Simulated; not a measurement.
Mt XCVII, 13 electrons, occupied as [Ne] 3s2 3p1 (the NIST ground configuration).

All-electron calculation, scalar-relativistic Kohn-Sham, r2SCAN, spin-polarised, spherical densities, finite nucleus; open shells are filled with parallel spins first (spin-orbit coupling, left out, can overturn this in heavy ions); meta-GGA in the generalised Kohn-Sham scheme; Fermi nuclear charge, rms radius 6.02 fm (estimated from 0.836 A^(1/3) + 0.57 fm). Program: a radial shooting solver on a logarithmic mesh with Libxc functionals.

Energy parts (Ry):
| part | energy |
|---|---|
| total | -58397.3820 |
| kinetic | 82543.0125 |
| electron-nucleus | -143873.7076 |
| Hartree | 3457.0088 |
| exchange-correlation | -523.6957 |

Orbitals (lengths in bohr, moments of r in powers of bohr; <r^-3> diverges for s and p1/2; r(max) is where P^2 peaks):
| orbital | occ. | eigenvalue (Ry) | <r^-3> | r(max) | <r> |
|---|---|---|---|---|---|
| 1s up | 1 | -13914.88 | - | 0.005665 | 0.01032 |
| 1s down | 1 | -13914.12 | - | 0.005665 | 0.01032 |
| 2s up | 1 | -3391.149 | - | 0.03600 | 0.04294 |
| 2s down | 1 | -3390.786 | - | 0.03600 | 0.04294 |
| 2p up | 3 | -2772.255 | 104600 | 0.03278 | 0.04245 |
| 2p down | 3 | -2771.641 | 104600 | 0.03278 | 0.04245 |
| 3s up | 1 | -1358.411 | - | 0.1005 | 0.1065 |
| 3s down | 1 | -1355.825 | - | 0.1004 | 0.1065 |
| 3p up | 1 | -1181.842 | 31940 | 0.1061 | 0.1121 |
| 3p down | 0 | -1179.266 | 31970 | 0.1060 | 0.1121 |
| 3d up | 0 | -1090.030 | 3033 | 0.08581 | 0.1011 |
| 3d down | 0 | -1087.991 | 3042 | 0.08571 | 0.1010 |
| 4s up | 0 | -712.4411 | - | 0.2030 | 0.2015 |
| 4s down | 0 | -708.9722 | - | 0.2021 | 0.2005 |

The highest occupied level is 3p up at -16079.8 eV. Spin moment in Bohr magnetons: 1.

Cost: the run behind this needed 0.14 s on one thread (processor not recorded).
